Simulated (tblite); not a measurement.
Record of a relaxation.

C₅H₇O₃ (doublet state).
Numbering: `[CH2:1][CH2:2][C@H:3]1[CH2:4][O:5][C:6](=[O:7])[O:8]1` (hydrogens: H9, H10 on C1; H11, H12 on C2; H13 on C3; H14, H15 on C4)
Bond orders are those of one Lewis drawing.

Computed with GFN2-xTB (tblite), gas phase: L-BFGS steps from a force-field or distance-geometry start until the largest atomic force falls under 0.01 eV/Å. 10 of its 92 geometries are shown.

Step 0: E = -717.7478 eV, largest atomic force 6.196 eV/Å
```
atom  x, y, z in Å  |  force x, y, z in eV/Å
C1      2.025   -0.861   -0.598   -1.692   0.462   2.824
C2      0.873    0.124   -0.833    2.325  -0.066  -1.467
C3      0.132    0.246    0.468    0.825   0.203   0.879
C4     -1.039    1.190    0.402   -0.368   0.473   0.652
O5     -2.098    0.345   -0.011   -0.138  -1.538  -0.044
C6     -1.744   -0.972    0.184   -1.103  -3.143  -0.267
O7     -2.379   -2.029   -0.093    2.764   5.389   1.307
O8     -0.476   -0.981    0.789   -1.588  -0.457  -0.725
H9      1.576   -1.716   -0.011    0.854   0.228  -1.352
H10     2.719   -0.362    0.103    0.403  -0.442  -0.945
H11     1.329    1.098   -1.107   -0.419  -0.287   0.101
H12     0.294   -0.225   -1.679   -0.546  -0.041   0.078
H13     0.879    0.567    1.246   -0.733  -0.541  -0.303
H14    -0.877    1.996   -0.323   -0.319  -0.121   0.188
H15    -1.218    1.590    1.441   -0.266  -0.120  -0.924
```

Step 10: E = -718.7862 eV, largest atomic force 0.282 eV/Å
```
atom  x, y, z in Å  |  force x, y, z in eV/Å
C1      2.030   -0.828   -0.443    0.045   0.073  -0.170
C2      0.966    0.137   -0.795   -0.012   0.014   0.013
C3      0.126    0.296    0.500   -0.055  -0.210  -0.033
C4     -1.095    1.229    0.400   -0.105  -0.250  -0.078
O5     -2.116    0.329   -0.009   -0.188   0.055  -0.115
C6     -1.738   -0.948    0.211   -0.029   0.143   0.078
O7     -2.412   -1.902    0.006    0.034   0.151   0.058
O8     -0.490   -0.974    0.703   -0.005  -0.042   0.193
H9      1.739   -1.842   -0.236    0.085   0.043  -0.122
H10     2.946   -0.466   -0.014    0.023  -0.006  -0.089
H11     1.338    1.098   -1.147    0.165   0.043   0.211
H12     0.296   -0.255   -1.568    0.054  -0.095   0.048
H13     0.795    0.476    1.347   -0.210   0.159  -0.004
H14    -1.008    2.017   -0.357    0.054  -0.151   0.218
H15    -1.382    1.641    1.381    0.144   0.072  -0.208
```

Step 20: E = -718.8865 eV, largest atomic force 0.210 eV/Å
```
atom  x, y, z in Å  |  force x, y, z in eV/Å
C1      2.099   -0.824   -0.469   -0.011  -0.057  -0.023
C2      1.002    0.118   -0.722   -0.128   0.134   0.099
C3      0.082    0.267    0.532    0.014   0.048   0.075
C4     -1.122    1.214    0.351    0.044  -0.038   0.051
O5     -2.159    0.333   -0.035   -0.008   0.035  -0.061
C6     -1.808   -0.936    0.260    0.026   0.097   0.007
O7     -2.506   -1.878    0.095   -0.037  -0.051   0.056
O8     -0.561   -0.977    0.763   -0.007   0.013  -0.025
H9      1.887   -1.875   -0.453    0.047  -0.019   0.011
H10     3.063   -0.483   -0.150   -0.007   0.025   0.013
H11     1.377    1.107   -0.987    0.003   0.049   0.034
H12     0.361   -0.258   -1.526   -0.015   0.045  -0.028
H13     0.664    0.538    1.418    0.068  -0.147  -0.077
H14    -0.987    1.986   -0.413   -0.013  -0.176   0.060
H15    -1.395    1.676    1.313    0.024   0.041  -0.193
```

Step 30: E = -718.9127 eV, largest atomic force 0.098 eV/Å
```
atom  x, y, z in Å  |  force x, y, z in eV/Å
C1      2.108   -0.812   -0.488   -0.012   0.010  -0.012
C2      0.999    0.131   -0.692   -0.004   0.024   0.024
C3      0.072    0.235    0.556    0.014   0.063  -0.015
C4     -1.112    1.199    0.326    0.067  -0.022   0.018
O5     -2.160    0.326   -0.046    0.028   0.004   0.047
C6     -1.835   -0.940    0.286   -0.034  -0.004   0.009
O7     -2.561   -1.868    0.165   -0.017  -0.037   0.017
O8     -0.585   -1.001    0.776   -0.014   0.048  -0.084
H9      1.929   -1.869   -0.514   -0.019   0.004  -0.002
H10     3.072   -0.458   -0.181   -0.001  -0.011   0.021
H11     1.381    1.135   -0.889   -0.027  -0.005  -0.020
H12     0.362   -0.192   -1.523    0.034   0.017   0.004
H13     0.668    0.470    1.441   -0.066   0.012   0.020
H14    -0.940    1.917   -0.479    0.001  -0.073   0.023
H15    -1.402    1.735    1.240    0.050  -0.032  -0.051
```

Step 40: E = -718.9200 eV, largest atomic force 0.082 eV/Å
```
atom  x, y, z in Å  |  force x, y, z in eV/Å
C1      2.114   -0.800   -0.493   -0.013   0.030  -0.002
C2      1.010    0.153   -0.684    0.053  -0.046  -0.043
C3      0.069    0.223    0.553    0.034   0.012  -0.058
C4     -1.107    1.189    0.316    0.031  -0.020  -0.008
O5     -2.176    0.324   -0.010    0.000   0.000   0.050
C6     -1.848   -0.947    0.298   -0.059  -0.008   0.029
O7     -2.587   -1.868    0.207    0.000  -0.019  -0.014
O8     -0.579   -1.024    0.732   -0.024   0.053  -0.018
H9      1.919   -1.853   -0.534    0.002   0.002  -0.001
H10     3.076   -0.464   -0.162   -0.015   0.002   0.009
H11     1.386    1.162   -0.872   -0.011  -0.049   0.040
H12     0.378   -0.162   -1.523    0.045   0.029   0.000
H13     0.637    0.445    1.458    0.022   0.007   0.013
H14    -0.930    1.869   -0.520   -0.042   0.001   0.015
H15    -1.366    1.762    1.213   -0.021   0.007  -0.012
```

Step 51: E = -718.9290 eV, largest atomic force 0.031 eV/Å
```
atom  x, y, z in Å  |  force x, y, z in eV/Å
C1      2.135   -0.789   -0.490   -0.001  -0.011   0.019
C2      1.047    0.180   -0.687    0.006  -0.009  -0.019
C3      0.059    0.200    0.512    0.010  -0.003  -0.011
C4     -1.119    1.175    0.299   -0.001  -0.005  -0.005
O5     -2.236    0.328    0.128    0.003   0.003  -0.009
C6     -1.889   -0.955    0.342   -0.008  -0.003   0.009
O7     -2.639   -1.870    0.280   -0.003  -0.006   0.009
O8     -0.585   -1.055    0.639    0.002   0.000  -0.012
H9      1.927   -1.838   -0.577    0.020   0.012  -0.006
H10     3.082   -0.479   -0.097   -0.007  -0.001   0.008
H11     1.435    1.195   -0.799    0.007  -0.010   0.000
H12     0.464   -0.086   -1.575   -0.026   0.017   0.001
H13     0.608    0.393    1.439   -0.003   0.007   0.009
H14    -0.999    1.785   -0.599   -0.002   0.010   0.011
H15    -1.293    1.824    1.163    0.004  -0.001  -0.004
```

Step 61: E = -718.9296 eV, largest atomic force 0.021 eV/Å
```
atom  x, y, z in Å  |  force x, y, z in eV/Å
C1      2.136   -0.790   -0.489    0.004  -0.005   0.003
C2      1.050    0.181   -0.689   -0.008   0.004   0.000
C3      0.058    0.198    0.506    0.000   0.001   0.007
C4     -1.120    1.174    0.296    0.002   0.002   0.006
O5     -2.240    0.328    0.134    0.006   0.000  -0.005
C6     -1.894   -0.955    0.346    0.006   0.002   0.006
O7     -2.645   -1.870    0.297   -0.005   0.008   0.001
O8     -0.586   -1.058    0.627    0.003  -0.003   0.005
H9      1.938   -1.839   -0.589    0.005   0.014  -0.008
H10     3.077   -0.477   -0.082   -0.001  -0.013   0.010
H11     1.445    1.193   -0.793   -0.004   0.010  -0.004
H12     0.465   -0.075   -1.578    0.002  -0.010  -0.018
H13     0.603    0.389    1.436   -0.002  -0.003  -0.001
H14    -1.005    1.783   -0.604   -0.002  -0.005   0.004
H15    -1.286    1.825    1.159   -0.007  -0.002  -0.003
```

Step 71: E = -718.9305 eV, largest atomic force 0.025 eV/Å
```
atom  x, y, z in Å  |  force x, y, z in eV/Å
C1      2.141   -0.786   -0.490   -0.007  -0.016  -0.006
C2      1.052    0.179   -0.699   -0.009   0.004   0.011
C3      0.058    0.195    0.497    0.000   0.011   0.013
C4     -1.119    1.173    0.293    0.000   0.004   0.001
O5     -2.240    0.329    0.127   -0.009  -0.004   0.006
C6     -1.899   -0.954    0.356    0.011   0.007   0.008
O7     -2.656   -1.864    0.332   -0.003   0.002  -0.019
O8     -0.587   -1.059    0.623    0.015   0.000   0.000
H9      1.959   -1.832   -0.638    0.011   0.006  -0.008
H10     3.054   -0.482   -0.018   -0.003   0.001   0.008
H11     1.440    1.195   -0.799    0.008   0.009   0.002
H12     0.476   -0.078   -1.592   -0.018  -0.017  -0.002
H13     0.606    0.386    1.425    0.000  -0.004   0.000
H14    -1.005    1.789   -0.601   -0.003  -0.005  -0.009
H15    -1.287    1.818    1.162    0.007   0.000  -0.005
```

Step 81: E = -718.9329 eV, largest atomic force 0.041 eV/Å
```
atom  x, y, z in Å  |  force x, y, z in eV/Å
C1      2.142   -0.782   -0.493    0.023  -0.026   0.013
C2      1.042    0.168   -0.708   -0.006  -0.004   0.028
C3      0.062    0.198    0.499   -0.017   0.011   0.004
C4     -1.115    1.176    0.294   -0.004   0.011   0.009
O5     -2.238    0.334    0.139    0.008  -0.009  -0.004
C6     -1.897   -0.949    0.366    0.016  -0.003   0.011
O7     -2.654   -1.859    0.335    0.013   0.006  -0.003
O8     -0.586   -1.054    0.638    0.005   0.002   0.001
H9      2.022   -1.815   -0.754    0.006   0.016  -0.005
H10     2.989   -0.498    0.102   -0.024  -0.007  -0.016
H11     1.425    1.186   -0.819   -0.004   0.011  -0.011
H12     0.462   -0.104   -1.593    0.003  -0.002  -0.003
H13     0.621    0.397    1.420   -0.027  -0.022  -0.022
H14    -1.004    1.785   -0.607    0.000   0.003   0.007
H15    -1.277    1.826    1.160    0.006   0.014  -0.009
```

Step 91: E = -718.9338 eV, largest atomic force 0.010 eV/Å
```
atom  x, y, z in Å  |  force x, y, z in eV/Å
C1      2.146   -0.781   -0.489   -0.001  -0.003  -0.002
C2      1.040    0.163   -0.710    0.000   0.001   0.005
C3      0.061    0.197    0.496    0.002  -0.001  -0.003
C4     -1.115    1.178    0.291    0.005  -0.001  -0.001
O5     -2.243    0.338    0.160    0.003  -0.002   0.002
C6     -1.900   -0.946    0.381    0.000   0.001   0.001
O7     -2.659   -1.855    0.359   -0.005   0.001  -0.001
O8     -0.587   -1.054    0.636    0.002  -0.001  -0.001
H9      2.088   -1.785   -0.857    0.002   0.004   0.002
H10     2.934   -0.526    0.191    0.001  -0.005   0.000
H11     1.419    1.183   -0.824   -0.001   0.003   0.001
H12     0.467   -0.113   -1.598   -0.003   0.001   0.006
H13     0.618    0.393    1.418    0.000   0.005  -0.009
H14    -1.010    1.772   -0.621   -0.002  -0.001  -0.004
H15    -1.263    1.844    1.146   -0.004  -0.003   0.003
```

Task: Summarise the path.

Result: The energy falls by 1.1860 eV from step 0 to step 91; nine tenths of that is first reached at step 12. It falls at every step. The largest force goes from 6.196 to 0.010 eV/Å. Among the bonds C6=O7 changes most, from 1.264 to 1.185 Å; the atoms move by 0.384 Å rms after alignment.

What follows is the cost of the whole relaxation. The run took 0.39 s wall on one thread of an Arm Neoverse V2, shared host.
